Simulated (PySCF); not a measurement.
Cartesian coordinates in Å; atom numbers follow the order of the lines, from 1:
```xyz
19

Cu   -0.0032    0.0000    0.0128
C     2.1242    0.5670   -0.0145
C     2.0505   -0.7885    0.0657
H     2.2585    1.0694   -0.9779
H     2.2550    1.1803    0.8827
H     2.1173   -1.3020    1.0304
H     2.1269   -1.4127   -0.8302
C    -0.3461    2.1733   -0.0426
C    -1.5576    1.5557   -0.0550
H     0.0918    2.5399    0.8916
H     0.1303    2.5027   -0.9715
H    -2.0878    1.3708   -0.9948
H    -2.1271    1.4095    0.8684
C    -0.5754   -2.1256    0.0395
C    -1.7155   -1.3844    0.0326
H    -0.1587   -2.5293   -0.8889
H    -0.1557   -2.5093    0.9749
H    -2.2434   -1.1503    0.9627
H    -2.2466   -1.1731   -0.9009
```

Total charge +1.

Geometry: PBE0-D3(BJ)/def2-SVP; GIAO absolute shieldings from PySCF 2.14.0 with density-fitted response routines, gas phase, non-relativistic, averaged over equivalent atoms.

At B3LYP/pcSseg-1 (pcSseg-2 on Cu) (235 basis functions, 110 s wall time on 1 thread of an Intel Xeon, shared host):
```csv
atoms,σ (ppm)
Cu1,998.7
C2/C3/C8/C9/C14/C15,69.7
H4/H5/H6/H7/H10/H11/H12/H13/H16/H17/H18/H19,25.98
```

Problem. Estimate the result of repeating the calculation with PBE0/pcSseg-1 (pcSseg-2 on Cu).

Solution. 
```
                                      atoms  σ at PBE0/pcSseg-1 (pcSseg-2 on Cu)  change
                                        Cu1                               1039.3   +40.6
                        C2/C3/C8/C9/C14/C15                                 75.1    +5.4
H4/H5/H6/H7/H10/H11/H12/H13/H16/H17/H18/H19                                25.80   -0.18
```

The largest change is at Cu1 (Cu bonded to 6 C). Cost: 235 basis functions, 2.9 min wall time on 1 thread of an Intel Xeon, shared host.
